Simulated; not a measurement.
Computed with an electronic-structure code on PBE0-D4/def2-TZVP structures; ΔE is electronic, products minus reactants. CCSD(T)/CBS is the MP2 limit (def2-TZVPP, def2-QZVPP) plus CCSD(T) − MP2 in def2-TZVPP, frozen cores. DFT in def2-TZVPP. For Br outer-core shells are correlated without core-valence functions, which leaves a few kJ/mol of doubt a bond. Scalar relativity is left out up to krypton. One conformer a species, not always the lowest.

Reaction (redistribution): `C[SiH2]CS` + `[F][AlH][Br]` → `F[SiH2]CS` + `[CH3][AlH][Br]`

`C[SiH2]CS`:

Z-matrix (Å, degrees):
```
C
Si 1 1.865
H 1 1.092 2 110.4
H 1 1.092 2 110.9 3 120.3
H 1 1.093 2 110.7 3 -119.8
C 2 1.881 1 111.2 3 56.3
H 2 1.491 1 110.6 3 -62.9
H 2 1.492 1 110.5 3 177.5
S 6 1.814 2 111.8 1 -62.5
H 6 1.094 2 109.5 1 53.7
H 6 1.092 2 112.3 1 172.6
H 9 1.343 6 97.2 2 -49.5
```

`[F][AlH][Br]`:

Cartesian coordinates in Å:
```
F 0.731 0.311 1.493
Al 0.026 -0.137 0.081
Br -0.515 1.477 -1.369
H -0.242 -1.650 -0.205
```

`F[SiH2]CS`:

Cartesian coordinates in Å:
```
F 1.736 -0.819 0.399
Si 0.936 0.515 0.007
C -0.885 0.170 0.196
S -1.382 -1.264 -0.798
H 1.387 1.583 0.935
H 1.260 0.851 -1.398
H -1.446 1.018 -0.207
H -1.185 0.048 1.240
H -0.422 -2.102 -0.374
```

`[CH3][AlH][Br]`:

Cartesian coordinates in Å:
```
C 0.715 0.195 -0.599
Al -0.660 -0.091 0.737
Br -2.383 -1.489 0.278
H 0.778 1.257 -0.859
H 0.536 -0.372 -1.514
H 1.696 -0.089 -0.205
H -0.682 0.589 2.162
```

```csv
species,r2SCAN0 energy (Eh)
`C[SiH2]CS`,-768.65380
`[F][AlH][Br]`,-2917.12092
`F[SiH2]CS`,-828.64406
`[CH3][AlH][Br]`,-2857.11366
```

Work out ΔE.

ΔE = (-828.64406) + (-2857.11366) − (-768.65380) − (-2917.12092) = 0.01700 Eh = +44.6 kJ/mol. CCSD(T)/CBS gives +47.9 kJ/mol.

Largest T1 diagnostic among the species: 0.011.

The D4 term adds +3.5 kJ/mol with B3LYP and +2.0 kJ/mol with PBE0; it sums over pairs of atoms, weighted by their polarisabilities, and B3LYP, whose exchange is more repulsive, gets the larger term. At CCSD(T), def2-SVP lies +11.7 kJ/mol from the extrapolated value and def2-TZVPP −0.3 kJ/mol. In def2-TZVPP, CCSD(T) changes the Hartree–Fock value by +9.4 kJ/mol (the triples alone add +1.1 kJ/mol) and MP2 changes it by +11.4 kJ/mol.

B3LYP here is the variant with VWN-RPA as its local correlation; programs differ in this.

Wall times of runs on species here (4 to 12 atoms): PBE0-D4/def2-TZVPP single point (4 runs), 0.6 to 3 s each on 2 to 4 threads; CCSD(T)/def2-SVP single point (4 runs), 0.6 to 3.2 s each on 2 to 4 threads; CCSD(T)/def2-QZVPP single point, 13 s on one NVIDIA H100 GPU, with 2 threads; MP2/def2-QZVPP single point (3 runs), 2.8 to 21 s each on 2 to 4 threads; CCSD(T)/def2-TZVPP single point (4 runs), 3.7 s to 1.7 min each on 2 to 4 threads, plus one NVIDIA H100 GPU for one of the runs; PBE0-D4/def2-TZVP vibrational analysis (4 runs), 14 s to 2.1 min each on 2 to 4 threads. They ran on various AMD EPYC and Arm Neoverse processors (where recorded). Some hosts and some GPUs were shared with other jobs. The program was a development build.
